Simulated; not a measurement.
```xyz
12

B     1.768    0.770    0.316
Si    0.163   -0.362    0.160
C    -0.583   -1.492   -1.122
C    -0.994    0.742    1.107
Se   -0.024    1.933   -0.182
H     2.540    0.788   -0.599
H     2.124    1.058    1.422
H    -1.582   -1.156   -1.407
H    -0.657   -2.509   -0.728
H     0.053   -1.519   -2.009
H    -2.064    0.736    0.912
H    -0.745    1.012    2.129
```

Charge 0, multiplicity 1. The bonds changed during the relaxation, so this is another structure than the one it started from.

**Question.** List the PBE/def2-TZVPP orbital energies in eV. (Best estimate.)

**Answer.** The program gave: Occupied: -12302.58, -1779.86, -1562.52, -1403.31, -1403.28, -1403.23, -269.83, -269.14, -205.50, -176.24, -150.84, -150.73, -150.58, -137.58, -94.44, -94.29, -94.21, -53.93, -53.91, -53.80, -53.71, -53.69, -19.45, -17.70, -15.57, -12.62, -11.33, -10.65, -10.40, -10.38, -9.33, -8.13, -7.71, -7.18, -6.23, -5.87. Lowest empty: -1.90, -1.10, -0.31, 0.04, 0.82, 0.95, 1.25, 1.83.
